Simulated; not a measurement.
Q: The mean radii <r> (bohr) of the occupied orbitals of an atom or ion are listed with their occupations. All-electron calculation, scalar-relativistic Kohn-Sham, PBEsol, spin-polarised, spherical densities, finite nucleus; Fermi nuclear charge, rms radius of each element as measured or else 0.836 A^(1/3) + 0.57 fm. Program: a radial shooting solver on a logarithmic mesh with Libxc functionals.

| orbital | occ. | <r> |
|---|---|---|
| 1s up | 1 | 0.01454 |
| 1s down | 1 | 0.01453 |
| 2s up | 1 | 0.05965 |
| 2s down | 1 | 0.05975 |
| 2p up | 3 | 0.05446 |

Name the element and its charge. Open shells, if any, are filled with parallel spins first.

A: Z = 88, radium, charge +81: Ra81+ in [He] 2s2 2p3. The 1s radius gives Z: for a bare nucleus <r> = (2 gamma + 1)/(2Z) with gamma = sqrt(1 - (Z/c)^2), 0.01439 bohr for Z = 88, and screening makes it slightly larger (0.01454 here). The occupations add up to 7, and the charge is Z minus that.

The calculation behind this took 0.07 s on one thread (processor not recorded).
